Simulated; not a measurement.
Neutral radium, configuration [Rn] 7s1 5f1 (not the ground configuration). All-electron calculation, scalar-relativistic Kohn-Sham, PBE, spin-polarised, spherical densities, finite nucleus; open shells are filled with parallel spins first (spin-orbit coupling, left out, can overturn this in heavy ions); Fermi nuclear charge, rms radius 5.7211 fm. Program: a radial shooting solver on a logarithmic mesh with Libxc functionals.

Normalised radial functions P(r) = r R(r), r in bohr:

```
   r/bohr * 5d down, o 6s down (the largest magnitude, 1.16, reaches the edge; | marks zero, & curves that meet)
0.0008151                             *o
0.0009797                             *o
 0.001168                             *o
 0.001404                             * o
 0.001675                             * o
 0.002013                             * o
   0.0024                             * o
 0.002885                             * o
  0.00344                             * o
 0.004135                             *  o
 0.004931                             *  o
 0.005927                             *  o
 0.007068                             *  o
 0.008496                             * o
  0.01013                             * o
  0.01218                             *o
  0.01452                             *o
  0.01745                             o*
  0.02081                            o|*
  0.02502                           o | *
  0.03007                          o  |  *
  0.03586                         o   |   *
   0.0431                         o   |    *
  0.05139                          o  |     *
  0.06178                            o|       *
  0.07367                             |o       *
  0.08855                             |   o     *
   0.1056                             |    o    *
   0.1269                             |    o *
   0.1513                             |  &
   0.1819                          * o|
   0.2169                    *   o    |
   0.2607               *     o       |
   0.3109               *      o      |
   0.3737                   *        o|
   0.4457                           * |     o
   0.5357                             |        * o
   0.6388                             |          o       *
   0.7678                             |     o                   *
   0.9156                         o   |                          *
    1.101               o             |                       *
    1.323         o                   |                 *
    1.577       o                     |           *
    1.896          o                  |     *
    2.261                o            |  *
    2.718                     o       |*
    3.241                         o   *
    3.895                           o *
    4.645                             &
    5.583                             &
    6.658                             &
    8.003                             &
    9.543                             &
    11.47                             &
    13.68                             &
    16.44                             &
    19.61                             &
    23.57                             &
     28.1                             &
    33.78                             &
    40.28                             &
    48.41                             &
```

5d down: eigenvalue -72.196 eV, 2 radial nodes at r = 0.166, 0.461 bohr, <r> = 0.996 bohr, 90 % of the charge inside 1.46 bohr. 6s down: eigenvalue -37.883 eV, 5 radial nodes at r = 0.0166, 0.0678, 0.174, 0.387, 0.858 bohr, <r> = 1.67 bohr, 90 % of the charge inside 2.39 bohr.

Cost: the calculation behind this took 0.86 s of wall time on one thread (processor not recorded).
